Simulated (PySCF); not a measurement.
Diatomics of Sb with the sixth-period p block

PBE0 with double-zeta basis sets in PySCF, for the lowest determinant that a PBE0 search found; no spin–orbit coupling. De refers to high-spin ground-configuration atoms. A positive dipole means M(−)Sb(+).

```tsv
M	basis	state (unpaired electrons)	Re (Å)	ωe (cm⁻¹)	De (eV)	μ (D)
Tl	def2-SVP	triplet (π ↑↑)	3.014	124	1.63	-2.73
Pb	def2-SVP	doublet (π ↑)	2.709	190	2.12	-2.02
At	def2-SVP	triplet (π ↑↑)	2.793	181	2.13	1.19
```

The shortest bond is that of SbPb (2.709 Å), the longest that of TlSb (3.014 Å).

The state changes along the series, so neighbouring rows are not always alike in their bonding.

These are scalar-relativistic numbers at best; spin–orbit coupling would shift them, the dissociation energy most. States were picked by a PBE0 search and need not be the measured ground states.
